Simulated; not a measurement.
Values are calculated unless marked as measured or tabulated.
Lr IV, 100 electrons, occupied as [Rn] 5f14 (the NIST ground configuration). Code: a radial shooting solver on a logarithmic mesh with Libxc functionals. Model: scalar-relativistic Kohn-Sham, SCAN, spin-unpolarised, spherical densities, finite nucleus; meta-GGA in the generalised Kohn-Sham scheme; Fermi nuclear charge, rms radius 5.95 fm (estimated from 0.836 A^(1/3) + 0.57 fm).

Unscreened Slater integrals over Kohn-Sham orbitals (hartree).

integral      value
F0(5f,5f)   0.92908
F2(5f,5f)   0.46021
F4(5f,5f)   0.30085
F6(5f,5f)   0.22114
F0(5f,6p)   0.69521
F2(5f,6p)   0.29282
G2(5f,6p)   0.17778
G4(5f,6p)   0.13268
F0(5f,6s)   0.82069
G3(5f,6s)   0.24304
F0(5f,5d)    1.0670
F2(5f,5d)   0.51684
F4(5f,5d)   0.33721
G1(5f,5d)   0.62534
G3(5f,5d)   0.38825
G5(5f,5d)   0.27793
F0(6p,6p)   0.60347
F2(6p,6p)   0.33176
F0(6p,6s)   0.66521
G1(6p,6s)   0.40214
F0(6p,5d)   0.73962
F2(6p,5d)   0.23594
G1(6p,5d)  0.063639
G3(6p,5d)  0.061371
F0(6s,6s)   0.76231
F0(6s,5d)   0.89980
G2(6s,5d)   0.15161
F0(5d,5d)    1.2826
F2(5d,5d)   0.67762
F4(5d,5d)   0.46312

Cost: the run behind this needed 0.16 s (wall time) on one thread (processor not recorded).
